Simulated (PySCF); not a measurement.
A side-by-side comparison of computed properties.

First species: C₇H₈OSi.
Cartesian coordinates in Å at the GFN2-xTB level; atoms count from 1:
```
atom  x, y, z in Å
C1    -0.4636    2.2411   -0.9016
C2    -0.4003    1.0131   -0.4111
C3    -1.3801   -0.0420   -0.0138
C4    -2.6966   -0.1581    0.0040
C5    -0.2149   -0.8750    0.3419
C6     0.0494   -2.1858    0.8682
O7     1.1760   -2.5957    1.0553
C8     0.6891    0.0975   -0.0233
Si9    2.5611    0.0460    0.0376
H10   -1.4069    2.7166   -1.1116
H11    0.4301    2.8057   -1.1071
H12   -3.1833   -1.0545    0.3499
H13   -3.3332    0.6447   -0.3273
H14   -0.8351   -2.8095    1.0971
H15    3.0062   -1.0343   -0.8374
H16    3.0407    1.3407   -0.4618
H17    2.9543   -0.1386    1.4309
```

Second species: C₇H₁₃FO.
Atom-mapped SMILES: `[CH3:1][C:2]([CH3:3])([CH3:4])[CH2:5][CH2:6][C:7](=[O:8])[F:9]` (hydrogens: H10, H11, H12 on C1; H13, H14, H15 on C3; H16, H17, H18 on C4; H19, H20 on C5; H21, H22 on C6)

Structure used (GFN2-xTB), in Å, numbered top down from 1:
```xyz
22
C7H13FO angstrom
C     -1.3602   -0.7698    0.9747
C     -0.7107    0.0342   -0.1552
C     -1.7841    0.8977   -0.8268
C     -0.1207   -0.9223   -1.1919
C      0.3673    0.9848    0.3992
C      1.5867    0.2933    1.0157
C      2.5641   -0.1558   -0.0161
O      2.8741    0.3337   -1.0428
F      3.1999   -1.3056    0.3842
H     -1.7458   -0.1074    1.7467
H     -0.6554   -1.4603    1.4309
H     -2.1893   -1.3558    0.5852
H     -2.5854    0.2743   -1.2162
H     -2.2126    1.6001   -0.1152
H     -1.3588    1.4627   -1.6529
H      0.6100   -1.5927   -0.7440
H     -0.9087   -1.5340   -1.6258
H      0.3655   -0.3704   -1.9928
H     -0.0934    1.6196    1.1583
H      0.7180    1.6306   -0.4082
H      2.1241    1.0109    1.6445
H      1.3050   -0.5484    1.6475
```

Levels: PBE0/pcSseg-1 for dipole moment, HOMO energy, LUMO energy and HOMO–LUMO gap; GFN2-xTB for rotational constant A and rotational constant C. Geometries: GFN2-xTB. Each structure is a single optimised conformer of the isolated species, non-relativistic unless stated. Electronic properties by PySCF.

The conformers computed, where there is a choice (atom-mapped SMILES and torsion angles):
- `[CH2:1]=[C:2]1[C:3](=[CH2:4])[C:5]([CH:6]=[O:7])=[C:8]1[SiH3:9]`: C3–C5–C6–O7 180°
- `[CH3:1][C:2]([CH3:3])([CH3:4])[CH2:5][CH2:6][C:7](=[O:8])[F:9]`: C1–C2–C5–C6 66°, C2–C5–C6–C7 81°, C5–C6–C7–O8 35°

Q: Which of the two has the higher rotational constant C, and by how much?

A: The second: 0.907 GHz against 0.749 GHz, a difference of 0.158 GHz.

Q: Which of the two has the higher HOMO–LUMO gap, and by how much?

A: The second: 8.54 eV against 4.46 eV, a difference of 4.08 eV.

Q: Which has the higher dipole moment?

A: The second: 3.05 D against 2.63 D, a difference of 0.42 D.

Q: Which has the higher LUMO energy?

A: The second: -0.37 eV against -2.70 eV, a difference of 2.33 eV.

Q: Which has the higher HOMO energy?

A: The first: -7.16 eV against -8.91 eV, a difference of 1.75 eV.

Q: Which has the higher rotational constant A?

A: The second: 2.806 GHz against 1.790 GHz, a difference of 1.016 GHz.

On the first: The dipole matches unit charges of opposite sign 0.55 Å apart (1 e·Å = 4.8032 D). A dipole of 2.63 D is allowed in Cs, and pure rotational transitions are dipole-allowed.

On the second: In atomic units the dipole is 1.20 e·bohr (1 au = 2.5417 D). A dipole of 3.05 D is allowed in C1, and pure rotational transitions are dipole-allowed.

Timing: of two timed runs behind this (PBE0/pcSseg-1 NMR shielding; inputs of 17 to 22 atoms), the shorter took 54 s of wall time and the longer 72 s, on one thread of Arm Neoverse N1 or Arm Neoverse V1. The hosts were shared, so the times are rough.
